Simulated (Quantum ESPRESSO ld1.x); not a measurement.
The numbers below are computed, except where a source is named.
All-electron atom: Po70+ in [Ne] 3s2 3p2. Level of theory: Dirac Kohn-Sham, LDA (Slater exchange, Perdew-Zunger correlation), spin-unpolarised, spherical densities, point nucleus; open shells fill j = l - 1/2 first (ld1.x of Quantum ESPRESSO 7.5).

Normalised radial functions P(r) = r R(r) (large component), r in bohr:

| r | 2p1/2 | 3p1/2 | 3d5/2 |
|---|---|---|---|
| 0.0008495 | 0.1045 | 0.0586 | 0.0000 |
| 0.0009502 | 0.1162 | 0.0652 | 0.0000 |
| 0.001071 | 0.1306 | 0.0732 | 0.0001 |
| 0.001198 | 0.1458 | 0.0817 | 0.0001 |
| 0.001351 | 0.1643 | 0.0921 | 0.0001 |
| 0.001511 | 0.1841 | 0.1032 | 0.0002 |
| 0.001704 | 0.2084 | 0.1169 | 0.0002 |
| 0.001906 | 0.2344 | 0.1314 | 0.0003 |
| 0.002149 | 0.2664 | 0.1493 | 0.0004 |
| 0.002404 | 0.3007 | 0.1686 | 0.0006 |
| 0.00271 | 0.3431 | 0.1923 | 0.0008 |
| 0.003055 | 0.3921 | 0.2197 | 0.0012 |
| 0.003418 | 0.4448 | 0.2491 | 0.0016 |
| 0.003853 | 0.5100 | 0.2854 | 0.0023 |
| 0.00431 | 0.5800 | 0.3243 | 0.0031 |
| 0.00486 | 0.6662 | 0.3721 | 0.0044 |
| 0.005435 | 0.7585 | 0.4231 | 0.0060 |
| 0.006128 | 0.8718 | 0.4855 | 0.0083 |
| 0.006855 | 0.9923 | 0.5515 | 0.0113 |
| 0.007729 | 1.1388 | 0.6313 | 0.0157 |
| 0.008645 | 1.2931 | 0.7146 | 0.0213 |
| 0.009747 | 1.4783 | 0.8136 | 0.0294 |
| 0.0109 | 1.6703 | 0.9148 | 0.0396 |
| 0.01229 | 1.8962 | 1.0319 | 0.0543 |
| 0.01386 | 2.1420 | 1.1561 | 0.0741 |
| 0.0155 | 2.3868 | 1.2759 | 0.0985 |
| 0.01748 | 2.6615 | 1.4042 | 0.1329 |
| 0.01955 | 2.9236 | 1.5184 | 0.1748 |
| 0.02204 | 3.2021 | 1.6273 | 0.2327 |
| 0.02465 | 3.4499 | 1.7072 | 0.3018 |
| 0.0278 | 3.6890 | 1.7578 | 0.3952 |
| 0.03109 | 3.8737 | 1.7600 | 0.5036 |
| 0.03506 | 4.0143 | 1.6996 | 0.6459 |
| 0.03921 | 4.0774 | 1.5716 | 0.8056 |
| 0.04421 | 4.0582 | 1.3452 | 1.0070 |
| 0.04985 | 3.9389 | 1.0183 | 1.2390 |
| 0.05575 | 3.7340 | 0.6213 | 1.4798 |
| 0.06286 | 3.4191 | 0.1065 | 1.7562 |
| 0.07031 | 3.0488 | -0.4384 | 2.0200 |
| 0.07928 | 2.5931 | -1.0569 | 2.2915 |
| 0.08867 | 2.1401 | -1.6244 | 2.5146 |
| 0.09998 | 1.6583 | -2.1671 | 2.6961 |
| 0.1118 | 1.2413 | -2.5613 | 2.7891 |
| 0.1261 | 0.8552 | -2.8149 | 2.7858 |
| 0.141 | 0.5660 | -2.8667 | 2.6758 |
| 0.159 | 0.3362 | -2.7210 | 2.4445 |
| 0.1778 | 0.1905 | -2.4221 | 2.1383 |
| 0.2005 | 0.0938 | -1.9821 | 1.7454 |
| 0.2261 | 0.0412 | -1.4915 | 1.3291 |
| 0.2529 | 0.0170 | -1.0534 | 0.9606 |
| 0.2851 | 0.0057 | -0.6589 | 0.6231 |
| 0.3189 | 0.0018 | -0.3849 | 0.3807 |
| 0.3596 | 0.0004 | -0.1922 | 0.2017 |
| 0.4022 | 0.0001 | -0.0889 | 0.0997 |
| 0.4535 | 0.0000 | -0.0336 | 0.0410 |
| 0.5072 | 0.0000 | -0.0116 | 0.0155 |
| 0.5719 | 0.0000 | -0.0031 | 0.0046 |
| 0.6397 | 0.0000 | -0.0007 | 0.0012 |
| 0.7212 | 0.0000 | -0.0001 | 0.0002 |
| 0.8067 | 0.0000 | 0.0000 | 0.0000 |
| 0.9095 | 0.0000 | 0.0000 | 0.0000 |

2p1/2: eigenvalue -22200 eV, 0 radial nodes, <r> = 0.0523 bohr, 90 % of the charge inside 0.0875 bohr. 3p1/2: eigenvalue -9003.9 eV, 1 radial node at r = 0.0643 bohr, <r> = 0.146 bohr, 90 % of the charge inside 0.218 bohr. 3d5/2 (empty): eigenvalue -7910.0 eV, 0 radial nodes, <r> = 0.139 bohr, 90 % of the charge inside 0.211 bohr.

The calculation behind this took 0.62 s (wall time) on one thread (processor not recorded).
